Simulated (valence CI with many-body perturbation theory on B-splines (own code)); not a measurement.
Sensitivity of CI+MBPT for Ac8+

Computed by relativistic CI+MBPT: three valence electrons over a frozen Dirac-Fock core [Xe] 4f14 5d10, radial functions for each j: 5 s, 5 p, 5 d, 5 f, 2 g, with the one-electron correlation potential Σ1 (screened to all orders), the two-electron term Σ2, the three-electron term Σ3, Breit, model QED; selected single and double excitations, second order for the rest, scaled by the run's own slope (own B-spline code, finite nucleus).

No measured levels were compared; by estimate levels hold to about 250 cm⁻¹ or 0.2 % of their energy and the worst to 1 %, as in measured heavy ions of charge 2 to 7; those with d or f electrons hold less well.

The reference run has the lowest level (6s^2 6p1/2) J=1/2 and an ionisation energy of 115.121 eV. Its largest variational space holds 4344 state functions.

Levels are named by their leading jj configuration (3d3/2^4 stands for four electrons in 3d with j = 3/2), which in mixed levels can hold well under half, so a name can repeat and another be missing. Letters in brackets count levels of one name in rising energy.

Changed runs:
A. highest l with Σ1, explicit Σ2 and valence Breit (higher l get mean screening factors) 3 → 2
B. natural orbitals for correlation on → off
C. shift of the energy in Σ1 (hartree) 0 → -1.008
D. start configuration 6s2 6p1 → 6s3 (bad on purpose)

Excitation energies of the reference run in cm⁻¹, and shifts in cm⁻¹:

| Level | Reference | A | B | C |
| --- | --- | --- | --- | --- |
| (6s^2 6p3/2) J=3/2 | 75594 | -18 | -79 | -122 |
| (6s 6p1/2^2) J=1/2 | 140026 | -29 | -220 | +43 |
| (5f5/2 6s^2) J=5/2 | 187006 | +13326 | +164 | -259 |
| (5f7/2 6s^2) J=7/2 | 191431 | +12341 | +141 | -349 |
| (6s 6p1/2 6p3/2) J=3/2 [a] | 196880 | -165 | -599 | -53 |
| (6s 6p1/2 6p3/2) J=5/2 | 209753 | +67 | -312 | -109 |
| (6s 6p1/2 6p3/2) J=3/2 [b] | 226737 | +184 | -16 | -193 |
| (6s 6p1/2 6p3/2) J=1/2 | 233366 | +30 | +242 | -103 |
| (6s 6p3/2^2) J=5/2 | 276862 | -17 | -418 | -650 |
| (6s^2 6d3/2) J=3/2 | 283775 | +1008 | -5.9 | -1866 |
| (6s^2 6d5/2) J=5/2 | 300435 | +2043 | -47 | -1526 |
| (5f5/2 6s 6p1/2) J=5/2 | 308479 | +13158 | -427 | -259 |
| Ionisation energy (eV) | 115.121 | -0.011 | -0.046 | -0.286 |

Run D: It gave no result: a shell was given more electrons than it holds. The program said: "a valence shell holds more than 4l+2 electrons".

Cost: 4 of the runs behind this needed 57 to 77 s of wall time each, on one thread of Arm Neoverse V1. The hosts were shared, so the times are rough.
